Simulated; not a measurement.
Reactions of CH₄O₂Sn (`O=[CH][SnH2][OH]`).

Gas-phase electronic energies from the program, PBE0-D4/def2-TZVP geometries. CBS: MP2 limit from def2 TZ/QZ plus the TZ coupled-cluster correction, frozen cores. This one scheme is used for every species. Double bonds are as drawn, so ΔE can hold a change between cis and trans. DFT in def2-TZVPP. Elements past krypton have def2 core potentials. For I, Sn outer-core shells are correlated without core-valence functions, which leaves a few kJ/mol of doubt a bond. Each species was taken in one conformer, which may not be the lowest.

```csv
reaction,CCSD(T)/CBS(def2) (eV)
`O=[CH][SnH2][OH]` + silanol → `[OH][SnH2][O][SiH3]` + `C=O`,-0.80
`O=[CH][SnH2][OH]` + `[SnH4]` → `O=[CH][SnH3]` + `[OH][SnH3]`,0.06
`O=[CH][SnH2][OH]` + `N/C=C\[SiH2]I` → `O=[CH][SnH]([OH])[I]` + `N/C=C/[SiH3]`,?
`O=[CH][SnH2][OH]` + H₂ → `O=[CH][SnH3]` + H₂O,0.02
```

(1) Fill in the missing values. (An estimate is asked.)

Largest T1 diagnostic: 0.016, for `O=[CH][SnH3]`.

Answers

(1) Computed: `O=[CH][SnH2][OH]` + `N/C=C\[SiH2]I` → `O=[CH][SnH]([OH])[I]` + `N/C=C/[SiH3]`: -0.32 eV.

Wall-clock times of runs on species here (2 to 11 atoms): PBE0-D4/def2-TZVPP single point (12 runs), 0.05 to 4.7 s each; CCSD(T)/def2-TZVPP single point (12 runs), 0.1 s to 7.1 min each. They ran on 2 to 4 threads of various AMD EPYC and Arm Neoverse processors (where recorded). Some hosts were shared with other jobs. The program was a development build.
